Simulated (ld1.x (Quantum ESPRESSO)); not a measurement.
## Pseudopotential generation for Ge: PAW, PBE, scalar-relativistic.

```json
{"Element": "Ge (Z = 32)", "Generator": "ld1.x (Quantum ESPRESSO) 7.5", "Type": "PAW", "Functional": "PBE", "Relativity": "scalar-relativistic", "Frozen core": "[Ar] 3d10", "Valence charge": "4", "Reference configuration": "4s1.5 4p2.5", "Partial waves": "4s (bound): rcut 1.40, rcutus 1.95 bohr; 4s channel at -0.1 Ry: rcut 1.40, rcutus 1.95 bohr; 4p (bound): rcut 1.55, rcutus 1.85 bohr; 4p channel at 0.65 Ry: rcut 1.55, rcutus 1.85 bohr", "Local potential": "all-electron potential smoothed inside 1.75 bohr (lloc = -2)", "Core correction": "a·sin(br)/r model core inside 1.50 bohr", "Augmentation charge": "BESSEL, radius 1.55 bohr"}
```

All-electron outer shells of the reference configuration (PBE, scalar-relativistic, ld1.x):

| shell | level (eV) | outermost node (bohr) | outermost maximum (bohr) |
| --- | --- | --- | --- |
| 3p | -116.53 | 0.23 | 0.54 |
| 3d | -30.20 | – | 0.50 |
| 4s | -12.22 | 0.77 | 1.73 |
| 4p | -4.25 | 0.82 | 2.19 |

Q: Does this generation succeed?

A: No. ld1.x (Quantum ESPRESSO) 7.5 stopped with "new_paw_hamiltonian: negative rho": the spherical valence density built from the smooth waves and the augmentation charge turned negative at some radius.

Cost: the calculation behind this lasted 0.18 s of wall time on one thread (processor not recorded).
